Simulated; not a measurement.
Species: neutral nobelium. Configuration: [Rn] 5f14 7s2.

Calculated with a radial shooting solver on a logarithmic mesh with Libxc functionals: scalar-relativistic Kohn-Sham, LDA (Slater exchange, VWN5 correlation), spin-polarised, spherical densities, finite nucleus; Fermi nuclear charge, rms radius 5.9 fm (estimated from 0.836 A^(1/3) + 0.57 fm).

Energy parts (eV):
| part | energy |
|---|---|
| total | -993876.98 |
| kinetic | 1227705.69 |
| electron-nucleus | -2571374.23 |
| Hartree | 364878.29 |
| exchange-correlation | -15086.72 |

Orbitals (lengths in bohr, moments of r in powers of bohr; r(90%) holds 90 % of the orbital's charge):
orbital,occ.,eigenvalue (eV),r(90%),<1/r>,<r^4>
1s,2,-149830.6,0.0218,149.7,1.108e-07
2s,2,-29192.74,0.0766,35.36,0.00001435
2p,6,-23251.46,0.0770,27.62,0.00001474
3s,2,-7601.684,0.186,12.88,0.0005049
3p,6,-5990.048,0.199,10.74,0.0006594
3d,10,-4807.792,0.188,9.831,0.0005179
4s,2,-2043.797,0.386,5.649,0.009710
4p,6,-1519.664,0.427,4.811,0.01435
4d,10,-1069.424,0.451,4.335,0.01755
4f,14,-619.6087,0.451,3.996,0.01739
5s,2,-472.2180,0.768,2.633,0.1540
5p,6,-302.4118,0.882,2.221,0.2663
5d,10,-146.5925,1.04,1.867,0.5100
6s,2,-63.9699,1.72,1.105,3.850
6p,6,-25.9036,2.29,0.8265,12.10
5f,14,-5.9980,1.72,1.279,5.112
7s,2,-4.3301,5.55,0.3356,404.8
7p,0,-0.8475,9.44,0.2007,3520
6d,0,-0.4261,7.54,0.3275,1703

The highest occupied level is 7s at -4.330 eV. Summed over all electrons, <r^2> = 83.97 bohr^2, which gives a Langevin (diamagnetic) susceptibility term of -66.5 x 10^-6 cm^3/mol. The density falls to 0.001 e/bohr^3 at r = 4.93 bohr. The electron density at the nucleus is 1.629e+07 e/bohr^3 (large components only).

The run behind this took 15 s (wall time) on one thread (processor not recorded).
